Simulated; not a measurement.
`C=C(Cl)CF` + `C[SiH2]N` → `C[SiH2]NCF` + `C=CCl`  (substitution at a C–C bond)

Computed with an electronic-structure code on PBE0-D4/def2-TZVP structures; ΔE is electronic, products minus reactants. CCSD(T)/CBS is the MP2 limit (def2-TZVPP, def2-QZVPP) plus CCSD(T) − MP2 in def2-TZVPP, frozen cores. This one scheme is used for every species. DFT in def2-TZVPP. B3LYP here is the variant with VWN-RPA as its local correlation; programs differ in this. Each species was taken in one conformer, which may not be the lowest.

```tsv
level	ΔE (eV)
ωB97M-V	0.11
B3LYP	0.08
CCSD/def2-TZVPP	0.11
CCSD(T)/def2-TZVPP	0.11
```

Task: What does CCSD(T)/CBS give? (An estimate is asked.)

Result: the program gave: +0.13 eV. The listed levels differ from it by -0.02, -0.05, -0.02, -0.02 eV.

Largest T1 diagnostic among the species: 0.011.

CCSD(T)/CBS has its own doubt, a few kJ/mol and more with outer-core shells, so smaller differences from it don't rank the levels.

Wall times of runs on species here: CCSD(T)/def2-TZVPP single point (4 runs), 4.2 s to 4.9 min each. They ran on 2 to 4 threads of Arm Neoverse V1 or Intel Xeon Platinum 8488C (where recorded). Some shared hosts; development build.
